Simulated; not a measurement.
Vertical singlet–triplet gap (eV) of eight silicon and germanium compounds: PBE beside CAM-B3LYP, computed with an electronic-structure code for isolated molecules in the bases named; differences from unrounded values. The eight are the first of their class met in an unordered collection, after screening for sound electronic states; none was chosen by its value. Functionals give these values as differences of separate SCF runs (ΔSCF), EOM-CCSD as a root; each molecule has one DFT geometry for both levels.

```json
[
 {"molecule": "C2H8F2Si2, SMILES FC(F)C[SiH2][SiH3]", "basis": "def2-SVPD", "CAM-B3LYP": "6.50"},
 {"molecule": "C2H5ClOSi, SMILES C=CO[SiH2]Cl", "basis": "def2-SVPD", "CAM-B3LYP": "4.18"},
 {"molecule": "C₃H₁₁NSi₂, SMILES [SiH3]C(=C)C[SiH2]N", "basis": "def2-SVPD", "CAM-B3LYP": "3.99"},
 {"molecule": "C3H7ClOSi, SMILES C(=O)CC[SiH2]Cl", "basis": "def2-SVPD", "CAM-B3LYP": "3.93"},
 {"molecule": "1,3-azasiletidine (C2H7NSi), SMILES C1NC[SiH2]1", "basis": "def2-SVPD", "CAM-B3LYP": "5.76"},
 {"molecule": "C3H5FSi, SMILES C(F)=C=C[SiH3]", "basis": "def2-SVPD", "CAM-B3LYP": "4.03"},
 {"molecule": "trifluorosilylmethanol (CH₃F₃OSi), SMILES F[Si](CO)(F)F", "basis": "def2-SVPD", "CAM-B3LYP": "6.70"},
 {"molecule": "H₁₁NSi₄, SMILES N[Si]([SiH3])([SiH3])[SiH3]", "basis": "def2-SVPD", "CAM-B3LYP": "4.96"}
]
```

**Question.** Estimate the PBE values and say how PBE differs from CAM-B3LYP over the set. (Estimate from the structure and the level; the computed values follow.)

**Answer.** 
```
molecule                                                  PBE  difference
-------------------------------------------------------  ----  ----------
C2H8F2Si2, SMILES FC(F)C[SiH2][SiH3]                     5.99       -0.51
C2H5ClOSi, SMILES C=CO[SiH2]Cl                           4.24        0.07
C₃H₁₁NSi₂, SMILES [SiH3]C(=C)C[SiH2]N                    3.97       -0.02
C3H7ClOSi, SMILES C(=O)CC[SiH2]Cl                        3.86       -0.07
1,3-azasiletidine (C2H7NSi), SMILES C1NC[SiH2]1          5.27       -0.50
C3H5FSi, SMILES C(F)=C=C[SiH3]                           3.85       -0.18
trifluorosilylmethanol (CH₃F₃OSi), SMILES F[Si](CO)(F)F  6.12       -0.58
H₁₁NSi₄, SMILES N[Si]([SiH3])([SiH3])[SiH3]              4.24       -0.72
```
PBE lies below CAM-B3LYP in 7 and above it in 1 of the eight; the mean signed difference is -0.31 and the largest -0.72 eV.
